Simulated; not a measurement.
The gradient vanishes at this geometry of [YCl3]+.

```xyz
4

Y      0.2022     0.5978     0.3800
Cl     1.9828    -0.6201    -0.7508
Cl    -0.8832    -1.1757     1.6485
Cl    -1.3846     0.9534    -1.4333
```
Charge +1, spin multiplicity 2.

Q: A frequency calculation with PBE0/def2-TZVP with def2 ECPs, unrestricted as run follows. What does it show?

A: Saddle of order 2, 75i, 75i cm⁻¹. Vibrational wavenumbers (cm⁻¹): 75i, 75i, 61, 213, 213, 357. The lowest imaginary mode moves mainly Cl3, Cl4, Cl2, Y1. Stepping along the imaginary modes and relaxing lowers the energy by 10.1 kcal/mol: the bonds are kept (that point against this one: Cl–Y 2.35/2.50 against 2.44 Å; sorted bond angles differing by up to 37°, perhaps another electronic state), and the point group is then Cs (minimum). At the final point <S²> = 0.76. Spin–orbit coupling is left out, which matters for heavy atoms. The multiplicity was held at 2; other spin states were not compared, and one may lie lower.
